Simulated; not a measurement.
The same redistribution along the group B, Al, Ga.

Calculated with an electronic-structure code (gas phase, PBE0-D4/def2-TZVP geometries, no zero-point term in ΔE). CBS: MP2 limit from def2 TZ/QZ plus the TZ coupled-cluster correction, frozen cores. Functionals use def2-TZVPP. B3LYP here is the variant with VWN-RPA as its local correlation; programs differ in this. For Ga outer-core shells are correlated without core-valence functions, which leaves a few kJ/mol of doubt a bond. Scalar relativity is left out up to krypton. One conformer a species, not always the lowest.

```json
{"reaction": "`NB(F)Cl` + `O[Si]1(Cl)C=N1` → `NB(Cl)Cl` + `O[Si]1(F)C=N1`", "B3LYP-D4 (kJ/mol)": "13", "ωB97M-V (kJ/mol)": "13", "B97M-V (kJ/mol)": "13", "CCSD(T)/CBS(def2) (kJ/mol)": "9"}
{"reaction": "`[NH2][Al]([F])[Cl]` + `O[Si]1(Cl)C=N1` → `[NH2][Al]([Cl])[Cl]` + `O[Si]1(F)C=N1`", "B3LYP-D4 (kJ/mol)": "-19", "ωB97M-V (kJ/mol)": "-21", "B97M-V (kJ/mol)": "-23", "CCSD(T)/CBS(def2) (kJ/mol)": "-20"}
{"reaction": "`[NH2][Ga]([F])[Cl]` + `O[Si]1(Cl)C=N1` → `[NH2][Ga]([Cl])[Cl]` + `O[Si]1(F)C=N1`", "B3LYP-D4 (kJ/mol)": "-74", "ωB97M-V (kJ/mol)": "-75", "B97M-V (kJ/mol)": "-75", "CCSD(T)/CBS(def2) (kJ/mol)": "-77"}
```

Largest T1 diagnostic: 0.013, for `O[Si]1(F)C=N1`.

Wall-clock times of runs on species here (6 to 7 atoms): PBE0-D4/def2-TZVPP single point (8 runs), 2.1 to 3.5 s each; PBE0-D4/def2-TZVP vibrational analysis (8 runs), 55 s to 1.9 min each. They ran on 2 to 4 threads of various AMD EPYC, Arm Neoverse and Intel Xeon processors (where recorded). Some hosts were shared, so the times are rough. The program was a development build.
